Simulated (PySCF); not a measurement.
Intended: O₂S, triplet, geometry from GFN2-xTB (a higher spin typed on purpose: for a closed-shell molecule this is an excited state), DF-MP2/def2-SVP (PySCF).

The PySCF input:
```python
from pyscf import gto, scf, mp

mol = gto.M(
    atom='''
O    -1.27153546    0.42325516   -0.00564398
S    -0.01419708   -0.37374445    0.01890499
O     1.29992963    0.32423374   -0.03216601
''',
    basis='def2-svp',
    spin=2,
    verbose=4,
)

mf = scf.UHF(mol)
mf = mf.density_fit(auxbasis='def2-universal-jkfit')
mf.kernel()

pt = mp.MP2(mf, frozen=[1, 2, 3, 4, 5, 6, 7])
pt.kernel()
print('E(MP2) = %.10f' % pt.e_tot)
```

It wrote (shortened):

```
PySCF version 2.14.0

[INPUT] verbose = 4
[INPUT] num. atoms = 3
[INPUT] num. electrons = 32
[INPUT] charge = 0
[INPUT] spin (= nelec alpha-beta = 2S) = 2
[INPUT] symmetry False subgroup None
[INPUT] Mole.unit = angstrom
[INPUT] Symbol           X                Y                Z      unit          X                Y                Z       unit  Magmom
[INPUT]  1 O     -1.271535460000   0.423255160000  -0.005643980000 AA   -2.402853777073   0.799836333209  -0.010665576453 Bohr   0.0
[INPUT]  2 S     -0.014197080000  -0.373744450000   0.018904990000 AA   -0.026828592969  -0.706274651076   0.035725253488 Bohr   0.0
[INPUT]  3 O      1.299929630000   0.324233740000  -0.032166010000 AA    2.456510981907   0.612712968943  -0.060784949420 Bohr   0.0

nuclear repulsion = 104.148507909858
number of shells = 20
number of NR pGTOs = 84
number of NR cGTOs = 46
basis = def2-svp
ecp = {}

******** <class 'pyscf.df.df_jk.DFUHF'> ********
method = DFUHF
initial guess = minao
damping factor = 0
level_shift factor = 0
DIIS = <class 'pyscf.scf.diis.CDIIS'>
diis_start_cycle = 1
diis_space = 8
diis_damp = 0
SCF conv_tol = 1e-09
SCF conv_tol_grad = None
SCF max_cycles = 50
direct_scf = False
number electrons alpha = 17  beta = 15
Set gradient conv threshold to 3.16228e-05
******** <class 'pyscf.df.df.DF'> ********
auxbasis = def2-universal-jkfit
init E= -547.3323563866

cycle= 1 E= -546.706499124269  delta_E= 0.626  |g|= 0.511  |ddm|= 1.77
cycle= 2 E= -546.777233896233  delta_E= -0.0707  |g|= 0.368  |ddm|= 0.732
cycle= 3 E= -546.832260144639  delta_E= -0.055  |g|= 0.06  |ddm|= 0.298
cycle= 4 E= -546.835893954861  delta_E= -0.00363  |g|= 0.0279  |ddm|= 0.0885
cycle= 5 E= -546.837262301562  delta_E= -0.00137  |g|= 0.0137  |ddm|= 0.0654
cycle= 6 E= -546.837830543649  delta_E= -0.000568  |g|= 0.00662  |ddm|= 0.0497
cycle= 7 E= -546.838002419696  delta_E= -0.000172  |g|= 0.00255  |ddm|= 0.0301
cycle= 8 E= -546.838032853995  delta_E= -3.04e-05  |g|= 0.000905  |ddm|= 0.0138
cycle= 9 E= -546.838035840524  delta_E= -2.99e-06  |g|= 0.000313  |ddm|= 0.00409
cycle= 10 E= -546.838036109511  delta_E= -2.69e-07  |g|= 0.000147  |ddm|= 0.00111
cycle= 11 E= -546.838036161736  delta_E= -5.22e-08  |g|= 4.37e-05  |ddm|= 0.000508
cycle= 12 E= -546.838036165171  delta_E= -3.44e-09  |g|= 1.7e-05  |ddm|= 0.000119
cycle= 13 E= -546.838036165541  delta_E= -3.7e-10  |g|= 6.17e-06  |ddm|= 4.02e-05
Extra cycle  E= -546.838036165581  delta_E= -3.92e-11  |g|= 3.81e-06  |ddm|= 8.05e-06
converged SCF energy = -546.838036165581  <S^2> = 2.0846109  2S+1 = 3.0558867

******** <class 'pyscf.mp.dfump2.DFUMP2'> ********
nocc = (np.int64(10), np.int64(8)), nmo = (39, 39)
frozen orbitals [1, 2, 3, 4, 5, 6, 7]
E(DFUMP2) = -547.266073413922  E_corr = -0.428037248341538
E(SCS-DFUMP2) = -547.239243187629  E_corr = -0.401207022048393
E_corr(same-spin) = -0.129735779955523
E_corr(oppo-spin) = -0.298301468386016
E(MP2) = -547.2660734139
```

Q: What went wrong, and how is it mended?

A: The frozen orbitals were listed from 1, but PySCF counts from 0. The run ends without an error, but with the wrong result: -547.26607 Eh against -547.32222 Eh for the correct input (35.23 kcal/mol). Signs: MP2 correlation energy -0.4280 Eh in place of -0.4842 Eh. Mend: frozen=7.
```diff
-pt = mp.MP2(mf, frozen=[1, 2, 3, 4, 5, 6, 7])
+pt = mp.MP2(mf, frozen=7)
 pt.kernel()
```
